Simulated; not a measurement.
Hs2+, 106 electrons, occupied as [Rn] 5f14 6d5 7s1 (the NIST ground configuration).

All-electron calculation, Dirac Kohn-Sham, BLYP, spin-unpolarised, spherical densities, finite nucleus; open shells are shared between the two j in proportion to 2j + 1; Fermi nuclear charge, rms radius 5.97 fm (estimated from 0.836 A^(1/3) + 0.57 fm). Program: a radial shooting solver on a logarithmic mesh with Libxc functionals.

Energy parts (hartree):
total: -42861.8310
kinetic: 58848.1940
electron-nucleus: -116465.1519
Hartree: 15408.9498
exchange-correlation: -653.8228

Orbitals (lengths in bohr, moments of r in powers of bohr; <r^-3> diverges for s and p1/2; r(90%) holds 90 % of the orbital's charge):
orbital  occ.  eigenvalue (hartree)   <1/r>  r(90%)  <r^-3>
1s1/2       2             -6376.178   169.8  0.0199       -
2s1/2       2             -1273.158   44.91  0.0695       -
2p1/2       2             -1238.342   45.30  0.0589       -
2p3/2       4             -913.7051   27.52  0.0759   64360
3s1/2       2             -337.8309   15.89   0.169       -
3p1/2       2             -320.9878   15.89   0.161       -
3p3/2       4             -243.1666   11.16   0.192   17180
3d3/2       4             -216.7135   11.06   0.171    3105
3d5/2       6             -202.8089   10.30   0.179    2133
4s1/2       2             -94.72495   6.784   0.351       -
4p1/2       2             -86.59321   6.699   0.349       -
4p3/2       4             -64.75757   5.086   0.407    4944
4d3/2       4             -52.04182   4.917   0.405   867.8
4d5/2       6             -48.38080   4.647   0.420   575.7
4f5/2       6             -31.65225   4.427   0.405   154.5
4f7/2       8             -30.59234   4.326   0.412   140.9
5s1/2       2             -23.97990   3.120   0.687       -
5p1/2       2             -20.43025   3.015   0.707       -
5p3/2       4             -14.37345   2.388   0.826    1362
5d3/2       4              -9.19349   2.178   0.899   212.3
5d5/2       6              -8.31949   2.066   0.938   137.7
6s1/2       2              -4.51708   1.347    1.45       -
6p1/2       2              -3.32232   1.231    1.59       -
5f5/2       6              -2.34900   1.649    1.21   25.08
6p3/2       4              -2.19519  0.9622    1.94   235.3
5f7/2       8              -2.18378   1.605    1.25   22.34
6d3/2       2              -0.89181  0.7004    2.75   21.02
7s1/2       1              -0.87266  0.5082    3.59       -
6d5/2       3              -0.80876  0.6538    2.93   12.75

The highest occupied level is 6d5/2 at -22.007 eV. For comparison, the ionisation energy in NIST's Atomic Spectra Database is 29.3 eV (semi-empirical). In exact Kohn-Sham theory the highest level is minus the ionisation energy, but local and semilocal functionals leave it too shallow, through self-interaction and a potential that decays too fast; potentials with the right tail come closer. Summed over all electrons, <r^2> = 62.13 bohr^2, which gives a Langevin (diamagnetic) susceptibility term of -49.2 x 10^-6 cm^3/mol. The electron density at the nucleus is 2.461e+07 e/bohr^3.

Beside tabulated values, note that spin-unpolarised runs miss the spin-polarisation part of the exchange energy of open shells.

Cost: the calculation behind this needed 0.26 s of wall time on one thread (processor not recorded).
